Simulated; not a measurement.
Pu III, 92 electrons, occupied as [Xe] 4f14 5d10 5f6 6s1 6p6 6f1 (not the ground configuration).

Method: Dirac Kohn-Sham, B86b exchange with PBE correlation, spin-unpolarised, spherical densities, point nucleus; open shells are shared between the two j in proportion to 2j + 1; computed with a radial shooting solver on a logarithmic mesh with Libxc functionals.

Energy parts (hartree):
total: -29690.9563
kinetic: 36898.8023
electron-nucleus: -77060.2943
Hartree: 10970.1724
exchange-correlation: -499.6367

Orbitals (lengths in bohr, moments of r in powers of bohr; r(90%) holds 90 % of the orbital's charge):
[
 {"orbital": "1s1/2", "occ.": "2", "eigenvalue (hartree)": "-4488.356", "r(90%)": "0.0245", "<r>": "0.01320", "<1/r>": "128.1"},
 {"orbital": "2s1/2", "occ.": "2", "eigenvalue (hartree)": "-845.6648", "r(90%)": "0.0866", "<r>": "0.05462", "<1/r>": "32.51"},
 {"orbital": "2p1/2", "occ.": "2", "eigenvalue (hartree)": "-815.7383", "r(90%)": "0.0749", "<r>": "0.04412", "<1/r>": "32.37"},
 {"orbital": "2p3/2", "occ.": "4", "eigenvalue (hartree)": "-658.9734", "r(90%)": "0.0888", "<r>": "0.05463", "<1/r>": "23.36"},
 {"orbital": "3s1/2", "occ.": "2", "eigenvalue (hartree)": "-215.4762", "r(90%)": "0.210", "<r>": "0.1424", "<1/r>": "11.79"},
 {"orbital": "3p1/2", "occ.": "2", "eigenvalue (hartree)": "-201.9305", "r(90%)": "0.202", "<r>": "0.1336", "<1/r>": "11.67"},
 {"orbital": "3p3/2", "occ.": "4", "eigenvalue (hartree)": "-165.5998", "r(90%)": "0.228", "<r>": "0.1525", "<1/r>": "9.287"},
 {"orbital": "3d3/2", "occ.": "4", "eigenvalue (hartree)": "-144.4508", "r(90%)": "0.204", "<r>": "0.1313", "<1/r>": "9.191"},
 {"orbital": "3d5/2", "occ.": "6", "eigenvalue (hartree)": "-137.1759", "r(90%)": "0.211", "<r>": "0.1369", "<1/r>": "8.722"},
 {"orbital": "4s1/2", "occ.": "2", "eigenvalue (hartree)": "-56.13671", "r(90%)": "0.442", "<r>": "0.3089", "<1/r>": "5.052"},
 {"orbital": "4p1/2", "occ.": "2", "eigenvalue (hartree)": "-50.00440", "r(90%)": "0.445", "<r>": "0.3069", "<1/r>": "4.934"},
 {"orbital": "4p3/2", "occ.": "4", "eigenvalue (hartree)": "-40.43063", "r(90%)": "0.497", "<r>": "0.3439", "<1/r>": "4.116"},
 {"orbital": "4d3/2", "occ.": "4", "eigenvalue (hartree)": "-30.75763", "r(90%)": "0.503", "<r>": "0.3398", "<1/r>": "3.938"},
 {"orbital": "4d5/2", "occ.": "6", "eigenvalue (hartree)": "-29.01062", "r(90%)": "0.518", "<r>": "0.3507", "<1/r>": "3.774"},
 {"orbital": "4f5/2", "occ.": "6", "eigenvalue (hartree)": "-16.28568", "r(90%)": "0.523", "<r>": "0.3379", "<1/r>": "3.515"},
 {"orbital": "4f7/2", "occ.": "8", "eigenvalue (hartree)": "-15.82196", "r(90%)": "0.530", "<r>": "0.3433", "<1/r>": "3.453"},
 {"orbital": "5s1/2", "occ.": "2", "eigenvalue (hartree)": "-13.13338", "r(90%)": "0.903", "<r>": "0.6398", "<1/r>": "2.254"},
 {"orbital": "5p1/2", "occ.": "2", "eigenvalue (hartree)": "-10.71870", "r(90%)": "0.945", "<r>": "0.6641", "<1/r>": "2.140"},
 {"orbital": "5p3/2", "occ.": "4", "eigenvalue (hartree)": "-8.39681", "r(90%)": "1.06", "<r>": "0.7436", "<1/r>": "1.834"},
 {"orbital": "5d3/2", "occ.": "4", "eigenvalue (hartree)": "-4.87828", "r(90%)": "1.20", "<r>": "0.8278", "<1/r>": "1.612"},
 {"orbital": "5d5/2", "occ.": "6", "eigenvalue (hartree)": "-4.53314", "r(90%)": "1.25", "<r>": "0.8557", "<1/r>": "1.550"},
 {"orbital": "5f5/2", "occ.": "2.57143", "eigenvalue (hartree)": "-0.86021", "r(90%)": "2.07", "<r>": "1.294", "<1/r>": "1.026"},
 {"orbital": "5f7/2", "occ.": "3.42857", "eigenvalue (hartree)": "-0.81938", "r(90%)": "2.13", "<r>": "1.328", "<1/r>": "0.9997"},
 {"orbital": "6s1/2", "occ.": "1", "eigenvalue (hartree)": "-2.56638", "r(90%)": "1.99", "<r>": "1.405", "<1/r>": "0.9509"},
 {"orbital": "6p1/2", "occ.": "2", "eigenvalue (hartree)": "-1.85884", "r(90%)": "2.24", "<r>": "1.560", "<1/r>": "0.8456"},
 {"orbital": "6p3/2", "occ.": "4", "eigenvalue (hartree)": "-1.47203", "r(90%)": "2.56", "<r>": "1.783", "<1/r>": "0.7224"},
 {"orbital": "6d3/2", "occ.": "0", "eigenvalue (hartree)": "-0.67935", "r(90%)": "3.66", "<r>": "2.468", "<1/r>": "0.5136"},
 {"orbital": "6d5/2", "occ.": "0", "eigenvalue (hartree)": "-0.64714", "r(90%)": "3.81", "<r>": "2.566", "<1/r>": "0.4926"},
 {"orbital": "6f5/2", "occ.": "0.428571", "eigenvalue (hartree)": "-0.22796", "r(90%)": "8.52", "<r>": "5.915", "<1/r>": "0.2042"},
 {"orbital": "6f7/2", "occ.": "0.571429", "eigenvalue (hartree)": "-0.22668", "r(90%)": "8.57", "<r>": "5.961", "<1/r>": "0.2031"},
 {"orbital": "7s1/2", "occ.": "0", "eigenvalue (hartree)": "-0.66350", "r(90%)": "4.70", "<r>": "3.293", "<1/r>": "0.3875"},
 {"orbital": "7p1/2", "occ.": "0", "eigenvalue (hartree)": "-0.50263", "r(90%)": "5.59", "<r>": "3.902", "<1/r>": "0.3247"},
 {"orbital": "7p3/2", "occ.": "0", "eigenvalue (hartree)": "-0.44447", "r(90%)": "6.24", "<r>": "4.393", "<1/r>": "0.2853"}
]

The highest occupied level is 6f7/2 at -6.168 eV. The configuration is held as typed, so some empty levels lie below it. The density falls to 0.001 e/bohr^3 at r = 4.04 bohr. Summed over all electrons, <r^2> = 91.01 bohr^2, which gives a Langevin (diamagnetic) susceptibility term of -72.1 x 10^-6 cm^3/mol.

Time and hardware: the run behind this took 0.31 s (wall time) on one thread (processor not recorded).
